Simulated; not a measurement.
Series BEt2X: binding per atom (eV) at several levels, gas phase, relaxed structures. Binding counts from free atoms in the multiplicity of their measured ground term, without zero-point energy. The structures are stationary points that may keep the symmetry of their start.

```
             species    state            geometry  PBE-D4/def2-SVP  PBE-D4/def2-TZVP  r2SCAN-D4/def2-TZVP  PBE0-D4/def2-SVP  PBE0-D4/def2-TZVP
  BEt2(CN) (C5H10BN)  singlet     PBE-D4/def2-SVP             4.47              4.43                 4.33              4.40               4.35
BEt2(OiPr) (C7H17BO)  singlet     PBE-D4/def2-SVP             4.30              4.25                 4.19              4.25               4.20
    BEt2Ph (C10H15B)  singlet     PBE-D4/def2-SVP             4.75              4.69                 4.59              4.68               4.62
  BEt2(iBu) (C8H19B)  singlet  r2SCAN-D4/def2-SVP             4.23              4.19                 4.14              4.20               4.16
```

Run times: 44 timed runs behind this (inputs of 17 to 28 atoms) needed 1.7 s to 4.6 min of wall time each (median 14 s), on 4 threads of various AMD EPYC, Arm Neoverse and Intel Xeon processors. The hosts were shared with other jobs. The program was a development build.
